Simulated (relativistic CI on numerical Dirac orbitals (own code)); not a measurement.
**Calculated levels, Rf15+**

Computed by Dirac-Coulomb-Breit CI, orbitals from a KLI potential per configuration, model QED (radiative potential, 1s self-energy scaled to tabulated hydrogen-like ionisation energies), unscaled Slater integrals (own radial code, finite nucleus).

Configurations in the expansion (outside the closed core [Xe] 4f14 5d10): 5f8.6s2.6p, 5f10.6s, 5f8.6s2.7s, 5f8.6s2.8s. The list is cut by size and lacks configurations that can hold low levels.

```
No.  Configuration  Term     J  E (cm⁻¹)   %  Next component (%)
  1     5f8(7F).6p   8D°  11/2       0.0  24              24 6F°
  2     5f8(7F).6p   6G°  13/2    8454.4  37              18 4H°
  3     5f8(5D).6p   6D°   7/2    8698.9  17              14 8F°
  4     5f8(7F).6p   8F°   9/2   11800.2  26              15 8G°
  5     5f8(5D).6p   4F°   9/2   16000.9  24              19 6F°
  6     5f8(7F).6p   8G°   5/2   19209.3  26              16 8F°
  7     5f8(7F).6p   8G°   3/2   19568.9  21              17 6F°
  8     5f8(7F).6p   6G°  11/2   24012.2  20              15 8G°
  9     5f8(7F).6p   8G°   1/2   25486.7  42              35 6F°
 10     5f8(5D).6p   4D°   5/2   26549.0  17              15 6D°
 11     5f8(7F).6p   8G°   7/2   27690.4  23              19 6F°
 12     5f8(7F).6p   6F°   3/2   33077.4  22              19 8G°
 13     5f8(7F).6p   8D°  11/2   34693.2  16              16 6F°
 14     5f8(7F).6p   6D°   1/2   34849.4  39              28 8F°
 15     5f8(3K).6p   4L°  13/2   35140.8  14              12 4K°
 16     5f8(7F).6p   8F°   7/2   36538.5  23              21 6D°
 17     5f8(3H).6p   4I°   9/2   41137.9  13              13 4H°
 18     5f8.6s2.6p   4I°  15/2   43918.4  15              15 4K°
 19     5f8(5D).6p   6P°   7/2   44566.0  15              13 6H°
 20     5f8(5L).6p   6K°  19/2   44643.6  23              22 4L°
 21     5f8(5L).6p   4M°  21/2   45498.1  37              17 6L°
 22     5f8(5H).6p   6I°  11/2   46726.8  14              13 4I°
 23     5f8(3I).6p   4H°  13/2   47373.7  16              14 4I°
 24     5f8(5L).6p   6L°  17/2   47392.4  18              14 6K°
 25     5f8(7F).6p   8F°   3/2   48233.8  20              16 6D°
 26     5f8(5D).6p   4F°   9/2   49079.3  19              13 4G°
 27     5f8(5G).6p   6G°   9/2   49982.7  16              15 6F°
 28     5f8(5G).6p   6H°   5/2   50431.9  28              26 4G°
 29     5f8(3G).6p   4H°   7/2   51151.5  20              14 4G°
 30     5f8.6s2.6p   4I°  13/2   52330.5  12              12 6I°
 31     5f8(5G).6p   6H°   5/2   54366.8  13              13 8G°
 32     5f8(3H).6p   4H°  11/2   55337.1  14              13 4K°
 33     5f8(5H).6p   4I°  15/2   55361.0  24              15 4K°
 34     5f8(5D).6p   6D°   5/2   56941.6  24              20 6F°
 35     5f8(5F).6p   4G°  11/2   56970.3  16              14 4H°
 36     5f8(5F).6p   6F°   7/2   57134.1  20              19 6G°
 37     5f8(5L).6p   4L°  19/2   57293.4  28              15 4M°
 38     5f8.6s2.6p   4G°   9/2   57881.6  15              14 6F°
 39     5f8(5I).6p   4K°  17/2   58252.9  25              17 6K°
 40     5f8.6s2.6p   4K°  15/2   58825.6  17              13 4I°
 41     5f8.6s2.6p   4G°   5/2   59367.3  19              17 4F°
 42     5f8(5P).6p   6D°   3/2   59405.4  24              23 6P°
 43     5f8.6s2.6p   4H°  13/2   59421.2  19              17 6G°
 44     5f8.6s2.6p   4H°  11/2   60318.3  18              13 4G°
 45     5f8(1S).6p   2P°   1/2   60993.6  39              23 4D°
 46     5f8(5G).6p   4F°   3/2   62189.3  39              29 6G°
 47     5f8(5G).6p   6H°   9/2   63725.0  14              13 4H°
 48     5f8(3K).6p   4I°  15/2   64788.3  24              16 2K°
 49     5f8(3H).6p   4I°   9/2   65064.9  28              14 2H°
 50     5f8(3L).6p   4K°  17/2   65546.7  19              14 6M°
 51     5f8(3K).6p   4I°  13/2   65661.9  19              17 4H°
 52     5f8(3H).6p   4G°  11/2   66948.7  16              14 6G°
 53     5f8(5D).6p   4F°   9/2   67469.3  15              11 4H°
 54     5f8(5H).6p   6G°  13/2   67629.0  12              11 4H°
 55     5f8(3L).6p   2M°  19/2   68222.8  16              14 4M°
 56     5f8(5F).6p   6G°   3/2   68237.4  27              23 4F°
 57     5f8(5D).6p   6D°   5/2   68954.3  25              14 8F°
 58     5f8.6s2.6p   4H°   7/2   69436.1  18              14 6H°
 59     5f8(3I).6p   4K°  11/2   70290.0  15              13 4G°
 60     5f8(3O).6p   4Q°  21/2   70686.9  21              18 2O°
 61     5f8.6s2.6p   4G°   9/2   71000.9  13              11 4F°
 62     5f8(5G).6p   4H°  13/2   71178.7  17              16 4I°
 63     5f8(3F).6p   4G°   5/2   71604.8  18              14 4F°
 64     5f8(5H).6p   6I°   7/2   71637.1  24              17 4G°
 65     5f8(5K).6p   4L°  17/2   71870.0  22              15 2L°
 66     5f8(3K).6p   4I°  15/2   72037.4  22              18 4K°
 67     5f8(5D).6p   4F°   7/2   72890.8  18              17 6F°
 68     5f8(3P).6p   4D°   1/2   72946.7  38              23 6F°
 69     5f8(3H).6p   4G°  11/2   72951.6  16              14 2H°
 70     5f8(5I).6p   6H°  15/2   74539.5  20              12 4L°
```

Energies count from the lowest computed level; ° marks odd parity. Percentages are summed over parent terms; the parents shown are those of the largest component, closed shells are left out there.

The mean weight of the leading LS term, summed over parents, in these 70 levels is 21 %, and that of the leading jj configuration (from the same eigenvectors) 59 %, so jj coupling describes them better and the LS labels are nominal.

At this charge energies of transitions that change n are usually good to better than 1 %, and those within a shell (Δn = 0) to a few per cent. Terms inside the open d or f shell come out 10 to 20 % too wide with unscaled integrals. Levels and lines within the n = 5 or 6 shells can be off by up to 10 % or somewhat more, and those that change n by about 2 %, since core polarisation is missing.

LS names give the leading component of a level, which can be under half, so a name can repeat, a term be missing and a line seem to break the LS rules.

Time and hardware: the run behind this took 3.4 s of wall time on one thread (processor not recorded).
